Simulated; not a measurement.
Results of a calculation; reference values are marked as such.
Species: Po. Configuration: [Hg] 6p4.

Code: a radial shooting solver on a logarithmic mesh with Libxc functionals. Model: non-relativistic Kohn-Sham, exchange-only B88, spin-unpolarised, spherical densities, point nucleus; relativity is left out, which matters for an element this heavy.

Energy parts (hartree):
total: -20676.5597
kinetic: 20676.5597
electron-nucleus: -49178.8123
Hartree: 8198.9007
exchange: -373.2079

Orbitals (lengths in bohr, moments of r in powers of bohr; r(90%) holds 90 % of the orbital's charge):
orbital  occ.  eigenvalue (hartree)  r(90%)      <r^2>       <r^4>
1s          2             -3053.213  0.0320  0.0004335   4.734e-07
2s          2             -517.5428   0.116   0.006709  0.00007532
2p          6             -498.9120   0.103   0.004939  0.00004696
3s          2             -124.8042   0.277    0.04108    0.002504
3p          6             -115.8837   0.269    0.03767    0.002196
3d         10             -99.22213   0.242    0.02880    0.001436
4s          2             -28.41557   0.589     0.1921     0.05271
4p          6             -24.45752   0.599     0.1952     0.05573
4d         10             -17.13111   0.618     0.2003     0.06244
4f         14              -7.14781   0.660     0.2094     0.08234
5s          2              -4.98525    1.28     0.9106       1.184
5p          6              -3.61137    1.38      1.039       1.582
5d         10              -1.34153    1.72      1.539       3.859
6s          2              -0.45250    3.40      6.143       58.37
6p          4              -0.18149    4.41      9.857       166.9

The highest occupied level is 6p at -4.939 eV. Virial ratio -V/T = 2.00000.

Cost: the calculation behind this took 0.13 s on one thread (processor not recorded).
